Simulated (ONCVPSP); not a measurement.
Building the ONCV potential for einsteinium (PBEsol, scalar-relativistic).

- Element: einsteinium
- Generator: ONCVPSP 4.0.1
- Type: optimised norm-conserving Vanderbilt (ONCV)
- Functional: PBEsol
- Relativity: scalar-relativistic
- Frozen core: [Xe] 4f14 5d10 6s2
- Valence charge: 19
- Reference configuration: 5f11 6p6 7s2
- Partial waves: 7s: rc 2.50 bohr, ncon 4, nbas 9, qcut 3.2 1/bohr, 3 projectors, debl 2.9 Ha; 6p: rc 1.75 bohr, ncon 4, nbas 7, qcut 3.9 1/bohr, 2 projectors, debl 0.4 Ha; d scattering state at 0.14 Ha: rc 2.25 bohr, ncon 3, nbas 7, qcut 4.4 1/bohr, 2 projectors, debl 0.4 Ha; 5f: rc 0.95 bohr, ncon 3, nbas 7, qcut 12.8 1/bohr, 2 projectors, debl 3.8 Ha
- Local potential: polynomial inside 0.75 bohr (lpopt 5, dvloc0 0 Ha)
- Core correction: Teter function, fcfact 2.25, rcfact 1.35

(1) Does this generation succeed?

Answers

(1) No. ONCVPSP 4.0.1 stopped with "optimize: ERROR ps0norm > uunorm, code will stop": the continuity conditions at rc already need more norm inside rc than the all-electron wave has, so norm conservation cannot be met. It happened in the s channel.

Cost: the ONCVPSP run behind this lasted 0.65 s of wall time on one thread (processor not recorded).
